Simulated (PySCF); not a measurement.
H₂B, charge +1, singlet, at a GFN2-xTB geometry (a state made from the parent by changing its charge); PBE0/6-31+G*, IEF-PCM(water) run with PySCF.

This input is right and runs as meant.

PySCF was given this input:
```python
from pyscf import gto, scf, dft, solvent

mol = gto.M(
    atom='''
B     0.000000    0.000000    0.000000
H    -0.000000   -0.000000   -1.175394
H     0.000000    0.000000    1.175394
''',
    basis='6-31+g*',
    charge=1,
    spin=0,
    verbose=4,
)

mf = dft.RKS(mol)
mf.xc = 'pbe0'
mf = mf.PCM()
mf.with_solvent.method = 'IEF-PCM'
mf.with_solvent.eps = 78.3553
mf.kernel()
```

It converges to -25.69414 Eh.

Edit:
```diff
 mf = mf.PCM()
-mf.with_solvent.method = 'IEF-PCM'
+mf.with_solvent.method = 'IEFPCM-SMD'
 mf.with_solvent.eps = 78.3553
```

Q: What does the program do after this edit?

A: The model's name is misspelt. The program stops before any SCF cycle: `RuntimeError: Unknown implicit solvent model: IEFPCM-SMD`.

Edit:
```diff
 mf.with_solvent.method = 'IEF-PCM'
-mf.with_solvent.eps = 78.3553
+mf.with_solvent.eps = 1.78
 mf.kernel()
```

Q: What does the program do after this edit?

A: The optical dielectric constant of water was typed for the static one. The run ends without an error, but with the wrong result: -25.63095 Eh against -25.69414 Eh for the correct input (39.65 kcal/mol).
